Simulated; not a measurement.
Th62+, configuration [Ar] 3d10.

Calculated with a radial shooting solver on a logarithmic mesh with Libxc functionals: scalar-relativistic Kohn-Sham, LB94 model potential, spin-polarised, spherical densities, finite nucleus; Fermi nuclear charge, rms radius 5.7848 fm.

Energy parts (hartree):
kinetic: 27376.3757
electron-nucleus: -53681.9416
Hartree: 3520.6768
(The LB94 potential has no energy functional, so no total or exchange-correlation energy is given.)

Orbitals (lengths in bohr, moments of r in powers of bohr; <r^-3> diverges for s and p1/2; r(max) is where P^2 peaks):
| orbital | occ. | eigenvalue (hartree) | r(max) | <r^-3> |
|---|---|---|---|---|
| 1s | 2 | -4195.697 | 0.008445 | - |
| 2s | 2 | -892.9681 | 0.04984 | - |
| 2p | 6 | -771.1924 | 0.04230 | 43820 |
| 3s | 2 | -321.9990 | 0.1397 | - |
| 3p | 6 | -287.6124 | 0.1414 | 11020 |
| 3d | 10 | -258.0918 | 0.1146 | 1263 |

The highest occupied level is 3d at -7023.0 eV. The electron density at the nucleus is 5.688e+06 e/bohr^3 (large components only). For comparison, the ionisation energy in NIST's Atomic Spectra Database is 6972 eV (theoretical). In exact Kohn-Sham theory the highest level is minus the ionisation energy, but local and semilocal functionals leave it too shallow, through self-interaction and a potential that decays too fast; potentials with the right tail come closer.

Beside tabulated values, note that scalar-relativistic runs lack spin-orbit coupling.

The calculation behind this took 0.13 s of wall time on one thread (processor not recorded).
